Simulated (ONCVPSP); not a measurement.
Np: one change to an ONCV potential, before and after

* Element: neptunium
* Generator: ONCVPSP 4.0.1
* Type: optimised norm-conserving Vanderbilt (ONCV)
* Functional: LDA (Perdew-Wang 92)
* Relativity: scalar-relativistic
* Frozen core: [Xe] 4f14 5d10
* Valence charge: 15
* Reference configuration: 5f4 6s2 6p6 6d1 7s2
* Partial waves: 6s+7s: rc 2.40 bohr, ncon 4, nbas 7, qcut 5.8 1/bohr, 2 projectors; 6p: rc 1.95 bohr, ncon 3, nbas 8, qcut 3.9 1/bohr, 1 projector; 6d: rc 2.55 bohr, ncon 4, nbas 7, qcut 4 1/bohr, 2 projectors, debl 3.1 Ha; 5f: rc 1.30 bohr, ncon 4, nbas 7, qcut 9.4 1/bohr, 2 projectors, debl 3.5 Ha
* Local potential: polynomial inside 1.05 bohr (lpopt 5, dvloc0 1 Ha)
* Core correction: none

Change: local potential polynomial inside 1.25 bohr (lpopt 5, dvloc0 2 Ha).

Cutoffs: the cutoffs (Ha) at which the residual kinetic energy of the hardest occupied pseudo-wave falls to 1 and 0.1 mHa per electron; they do not see the model core or the augmentation charge, which bear on the density cutoff. Errors are all-electron minus pseudo energies relative to the spin-unpolarised reference configuration.

Q: How do hardness, ghosts and transferability respond?

A: The potential gets neither clearly harder nor softer (68 Ha and 116 Ha → 68 Ha and 116 Ha); both files keep a bound ghost (p, s); the errors of the 3 common tests hardly move; the range in which the p phases agree widens (upper end 1.3 → 3.1); the range in which the d phases agree widens (upper end 2.1 → 4.5).

| quantity | base | changed |
| --- | --- | --- |
| cutoff, loose | 68 Ha | 68 Ha |
| cutoff, tight | 116 Ha | 116 Ha |
| bound ghosts | s, p | s, p |
| GHOST(+) flags under 300 eV | d at 61.6 eV | d at 125.9 eV |
| tests with a reliable result | 3 of 4 | 3 of 4 |
| error for 5f4 6s2 6p6 6d1 7s1, meV [ΔE 7.04 eV] | -4.0 | -4.0 |
| error for 5f4 6s2 6p6 6d1 7s0, meV [ΔE 19.59 eV] | -11 | -11 |
| error for 5f4 6s2 6p6 6d1 7s1.5, meV [ΔE 2.86 eV] | -1.7 | -1.7 |
| s: phases at 2.43 bohr within 0.05 rad from the reference energy up to (Ha; the scan ends near 5) | 4.0 | 4.6 |
| p: phases at 1.97 bohr within 0.05 rad from the reference energy up to (Ha; the scan ends near 5) | 1.3 | 3.1 |
| d: phases at 2.58 bohr within 0.05 rad from the reference energy up to (Ha; the scan ends near 5) | 2.1 | 4.5 |
| f: phases at 1.32 bohr within 0.05 rad from the reference energy up to (Ha; the scan ends near 5) | to the end of the scan | to the end of the scan |

 A true bound ghost makes a file unfit for plane-wave use even where its test errors are small: the radial tests pick states by their node count and pass the ghost by.

The phases are scanned on a grid, which can step over a narrow ghost, so a range of agreement may be shorter than given.

Cost: of two timed runs behind this, the shorter needed 4.6 s of wall time and the longer 6.2 s, on one thread (processor not recorded).
